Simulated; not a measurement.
A set of 12 reactions (substitution), with CCSD(T)/CBS values in kJ/mol:

| reaction | ΔE |
| --- | --- |
| `N=C(F)F` + NH₃ → `N=C(N)F` + H–F | -51.5 |
| `CC(C)O[Si]F` + HI → `CC(C)I` + `O[Si]F` | -38.0 |
| `CCCCCCCC` + `[BH2][GaH][OH]` → `[BH2][GaH][O]CC` + `CCCCCC` | 45.3 |
| `B[SiH2]CN` + H–F → `B[SiH2]CF` + NH₃ | 21.0 |
| `C[CH2][AlH2]` + `[OH][In]([F])[F]` → `CC[O][In]([F])[F]` + `[AlH3]` | 68.9 |
| `CS[SiH2][AlH][NH2]` + `O[SiH](F)[SeH]` → `C[Se][SiH](O)F` + `[NH2][AlH][SiH2]S` | -6.5 |
| `C[SiH2][GeH2][SH]` + `[OH][Al]([Cl])[Cl]` → `C[O][Al]([Cl])[Cl]` + `[SiH3][GeH2][SH]` | 104.5 |
| `BNC(C)O` + `B[SeH]` → `B[Se]C(C)O` + `BN` | -4.0 |
| `NC[SiH2][NH][AlH2]` + CH₃SH → `CSCN` + `[AlH2][NH][SiH3]` | 17.2 |
| `C[S][SnH3]` + `NO` → `CON` + `[SH][SnH3]` | 24.4 |
| `CC(C)OBS` + `[NH2][Hf]([F])([Cl])[Cl]` → `CC(C)[NH][Hf]([F])([Cl])[Cl]` + `OBS` | -7.1 |
| `C[CH]1[CH2][Al]1[CH3]` + `OC(F)[SeH]` → `C[Se]C(O)F` + `[CH3][Al]1[CH2][CH2]1` | 2.8 |

Calculated with an electronic-structure code (gas phase, PBE0-D4/def2-TZVP geometries, no zero-point term in ΔE). CCSD(T)/CBS adds triple-zeta CCSD(T) − MP2 to the extrapolated MP2 energy (def2 sets, frozen cores). This one scheme is used for every species. Functionals use def2-TZVPP. B3LYP here is the variant with VWN-RPA as its local correlation; programs differ in this. Elements past krypton have def2 core potentials. For Ga, Ge, Hf, I, In, Se, Sn outer-core shells are correlated without core-valence functions, which leaves a few kJ/mol of doubt a bond. Scalar relativity is left out up to krypton. One conformer a species, not always the lowest.

Problem. Give the mean, mean absolute and largest difference (level minus CCSD(T)/CBS, kJ/mol) for: PBE-D4, B3LYP-D4, ωB97X-V, ωB97M-V, B2PLYP, r2SCAN, B3LYP, HF/def2-TZVPP, SCS-MP2/def2-TZVPP, CCSD/def2-TZVPP, CCSD(T)/def2-TZVPP, MP2/def2-QZVPP, SCS-MP2/def2-QZVPP, HF/CBS(def2). (Best estimate.)

Solution. Computed: 
```json
{"level": "PBE-D4", "mean": "-0.6", "mean absolute": "4.3", "largest": "-7.6"}
{"level": "B3LYP-D4", "mean": "-1.5", "mean absolute": "6.0", "largest": "12.9"}
{"level": "ωB97X-V", "mean": "-0.1", "mean absolute": "6.2", "largest": "15.5"}
{"level": "ωB97M-V", "mean": "1.0", "mean absolute": "4.2", "largest": "11.4"}
{"level": "B2PLYP", "mean": "-1.0", "mean absolute": "4.7", "largest": "-10.3"}
{"level": "r2SCAN", "mean": "-0.3", "mean absolute": "4.9", "largest": "-12.4"}
{"level": "B3LYP", "mean": "-1.2", "mean absolute": "7.7", "largest": "-17.5"}
{"level": "HF/def2-TZVPP", "mean": "-0.6", "mean absolute": "12.6", "largest": "-22.1"}
{"level": "SCS-MP2/def2-TZVPP", "mean": "-1.3", "mean absolute": "2.2", "largest": "-4.9"}
{"level": "CCSD/def2-TZVPP", "mean": "0.2", "mean absolute": "4.2", "largest": "10.4"}
{"level": "CCSD(T)/def2-TZVPP", "mean": "-0.3", "mean absolute": "3.1", "largest": "7.8"}
{"level": "MP2/def2-QZVPP", "mean": "-0.2", "mean absolute": "4.9", "largest": "-9.0"}
{"level": "SCS-MP2/def2-QZVPP", "mean": "-1.0", "mean absolute": "1.2", "largest": "-2.6"}
{"level": "HF/CBS(def2)", "mean": "-0.5", "mean absolute": "12.8", "largest": "-22.8"}
```

The largest T1 diagnostic in the set is 0.018, for `[OH][In]([F])[F]` (customary mark 0.02).

CCSD(T)/CBS is a level of theory with its own doubt, and the functionals carry their triple-zeta basis error, so these figures describe this set and don't rank the functionals.

Wall times of runs on species here (2 to 26 atoms): PBE-D4/def2-TZVPP single point (46 runs), 0.2 to 19 s each on 2 to 6 threads, plus one NVIDIA H100 GPU for 5 of the runs; B3LYP-D4/def2-TZVPP single point (46 runs), 0.25 to 24 s each on 2 to 6 threads, plus one NVIDIA H100 GPU for 5 of the runs; wB97X-V/def2-TZVPP single point (46 runs), 0.4 to 33 s each on 2 to 6 threads, plus one NVIDIA H100 GPU for 5 of the runs; CCSD(T)/def2-QZVPP single point (10 runs), 0.75 s to 3.2 min each on 2 to 4 threads, plus one NVIDIA H100 GPU for 3 of the runs; PBE0-D4/def2-TZVP relaxation (46 runs), 0.76 s to 4 min each on 2 to 6 threads, plus one NVIDIA H100 GPU for 5 of the runs; PBE0-D4/def2-TZVP vibrational analysis (34 runs), 1.2 s to 5.5 min each on 2 to 4 threads, plus one NVIDIA H100 GPU for one of the runs. They ran on various AMD EPYC, Arm Neoverse and Intel Xeon processors (where recorded). Some hosts and some GPUs were shared, and the program was a development build.
